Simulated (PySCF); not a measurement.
In(F)(OH)2(NH3) (FH₅InNO₂), SMILES N.[OH][In]([OH])[F] (of its parts, which are bonded in the computed structure), neutral, multiplicity 1.

Geometry: r2SCAN-D4/def2-SVP. The structure was generated by enumeration; whether it is a known compound was not checked. The def2 effective core potentials stand for the cores of In; spin–orbit coupling is left out. One conformer was computed; it need not be the lowest.

Two levels are set side by side: TDA-PBE/def2-SVPD (PySCF) and TDA-PBE0/def2-SVPD (PySCF). Vertical, same geometry. The lowest singlet is HOMO→LUMO 98 % with PBE and HOMO→LUMO 88 % with the other functional; states are paired by order. Differences are taken from unrounded values.

```
quantity                               TDA-PBE0
-------------------------------------  --------
lowest singlet excitation (eV)             5.34
lowest triplet excitation (TDA) (eV)       4.86
first bright state (f over 0.05) (eV)      6.31
its oscillator strength                    0.15
```

What does TDA-PBE give, and how far is it from TDA-PBE0? (An estimate is asked for; the answer gives what the named calculation found.)


```tsv
quantity	TDA-PBE	TDA-PBE minus TDA-PBE0
lowest singlet excitation (eV)	4.42	-0.92
lowest triplet excitation (TDA) (eV)	4.08	-0.79
first bright state (f over 0.05) (eV)	5.29	-1.02
its oscillator strength	0.08	-0.07
```

A lower first singlet is the usual sign of a functional without exact exchange. Differences between two approximate levels are no errors against the true value.

Rough cost on one machine, each run with all the roots and properties that it gave: TDA-PBE0 against TDA-PBE about 2 times.
